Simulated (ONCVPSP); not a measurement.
californium: excitation energies, all-electron against ONCV

ONCVPSP 4.0.1 input, shortened (lines: element, Z, core and valence counts, functional; n l f; lmax; l rc ep ncon nbas qcut; lloc lpopt rc5 dvloc0; l nproj debl; icmod fcfact rcfact), PBEsol, scalar-relativistic:

```
  Cf 98.00   15    2  -116133      upf
    1    0    2.00
    2    0    2.00
    2    1    6.00
    3    0    2.00
    3    1    6.00
    3    2   10.00
    4    0    2.00
    4    1    6.00
    4    2   10.00
    4    3   14.00
    5    0    2.00
    5    1    6.00
    5    2   10.00
    6    0    2.00
    6    1    6.00
    5    3   10.00
    7    0    2.00
    3
    0    3.55    0.00    3    7    1.40
    1    3.70    0.17    3    6    2.40
    2    3.80    0.11    3    7    2.40
    3    1.40    0.00    4    8   12.50
    4    5    1.00    2.00
    0    2    2.10
    1    2    0.70
    2    1    3.90
    3    2    2.30
    3    2.75    1.30
```

In the p channel the program set the typed energies aside and used 0.050, 0.750 Ha. In the d channel the program set the typed energies aside and used -0.029 Ha.

Energies are relative to the spin-unpolarised reference configuration 5f10 7s2; without spin polarisation the order of configurations can differ from experiment.

Question: Give the all-electron excitation energy and the error of the potential for: 5f10 7s1; 5f10 7s0; 5f9 7s0; 5f10 6d1 7s1.

Answer:

```csv
valence configuration,charge,ΔE all-electron (eV),error AE − PS (meV)
5f10 7s1,+1,6.616,-20
5f10 7s0,+2,18.858,-77
5f9 7s0,+3,44.376,-1037
5f10 6d1 7s1,0,3.220,+24
```

Levels in the configuration 5f10 7s1:

```csv
level,all-electron (eV),pseudo (eV)
5f,-10.725,-10.821
7s,-9.346,-9.383
```

Note: ghosts flagged at negative energy: s at -359.1 eV, s at -28.9 eV, p at -280.3 eV, p at -6.3 eV, d at -15.3 eV (a further GHOST(-) flag falls on a real empty level of the atom); GHOST(+) flagged for d at 215.9 eV. A true bound ghost makes a file unfit for plane-wave use.

Time and hardware: the ONCVPSP run behind this needed 6.6 s of wall time on one thread (processor not recorded).
